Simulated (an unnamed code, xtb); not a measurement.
Breaking the Ge1–Br2 bond in BrGeH3 (SMILES [GeH3][Br]) (multiplicity 1 held, fragments rigid). Energies count from the point at 2.332 Å.
Geometry at that point (charge 0, multiplicity 1):
```tsv
atom	x (Å)	y (Å)	z (Å)
Ge	-1.1456	0.0468	0.0046
Br	1.1842	-0.0484	-0.0048
H	-1.5399	1.4838	-0.3541
H	-1.6070	-0.3323	1.4163
H	-1.6424	-0.9559	-1.0428
```

| level | energy at R = 7.462 Å (kcal/mol) | cost |
|---|---|---|
| GFN2-xTB | 80.06 | - |
| R-HF/cc-pVTZ | 144.92 | - |
| U-r2SCAN/cc-pVTZ | 84.58 | - |
| U-B3LYP/cc-pVTZ | 81.81 | - |
| U-wB97X-V/cc-pVTZ | 88.45 | - |
| R-MP2/cc-pVTZ | 109.11 | - |
| R-SCS-MP2/cc-pVTZ | 101.27 | - |
| U-SCS-MP2/cc-pVTZ | 85.95 | - |
| R-CCSD(T)/cc-pVTZ | 4.90 | ×4 |
| U-CCSD(T)/cc-pVTZ | 84.39 | - |
| CASSCF(6,4)/cc-pVTZ | 74.71 | - |
| FIC-NEVPT4(SD) on CASSCF(6,4)/cc-pVTZ | 83.41 | - |
| FIC-MRCISD on CASSCF(6,4)/cc-pVTZ | 83.04 | - |
| FIC-MRCISD+Q on CASSCF(6,4)/cc-pVTZ | 84.07 | - |

The rows run from 4.90 (R-CCSD(T)/cc-pVTZ) to 144.92 kcal/mol (R-HF/cc-pVTZ). In cc-pVTZ the value moves R-HF 144.92, R-MP2 109.11, R-CCSD(T) 4.90, a shift of -140.02 from R-HF to R-CCSD(T). The R-CCSD(T) value is a failure of the method, not the bond's true energy: on a closed-shell reference it breaks down at long bonds and the curve turns over, ending far below U-CCSD(T) (84.39) and FIC-MRCISD+Q (84.07). The 3 U-functionals in cc-pVTZ without D3 or D4 span 6.64, from U-B3LYP to U-wB97X-V.

Restricted levels (R-, RO-) in cc, def2 and unpolarised 6-31G sets keep to the state of the molecule at rest. U- levels take the lowest unrestricted solution at each point, which mixes spins at long bonds. Active spaces are followed from a long bond inwards. Levels need not reach the same state.

Cores are frozen in the correlated methods. Filled d and f shells under p-block atoms count as core.

Doubts at one or more of the structures used: a restricted determinant that unrestricted orbitals would lower (R-HF/cc-pVTZ, R-MP2/cc-pVTZ, R-SCS-MP2/cc-pVTZ, R-CCSD(T)/cc-pVTZ); a spin-contaminated determinant (U-r2SCAN/cc-pVTZ, U-B3LYP/cc-pVTZ, U-wB97X-V/cc-pVTZ, U-SCS-MP2/cc-pVTZ, U-CCSD(T)/cc-pVTZ); other coupled-cluster roots lie near (R-CCSD(T)/cc-pVTZ); T1 above 0.05 (R-CCSD(T)/cc-pVTZ); active orbitals that take no part (CASSCF(6,4)/cc-pVTZ, FIC-NEVPT4(SD) on CASSCF(6,4)/cc-pVTZ, FIC-MRCISD on CASSCF(6,4)/cc-pVTZ, FIC-MRCISD+Q on CASSCF(6,4)/cc-pVTZ).

Programs: unnamed code (Gaussian orbitals); xtb for the GFN methods. Values without a source in brackets are computed. The GFN methods have no spin term and hold the electronic entropy of 300 K.

Costs are rough ratios of core time to R-PBE/cc-pVTZ (about 3 s over the structures, on one shared machine); a dash marks a level with no comparable run of its own.

The unnamed code is a program for electronic structure.
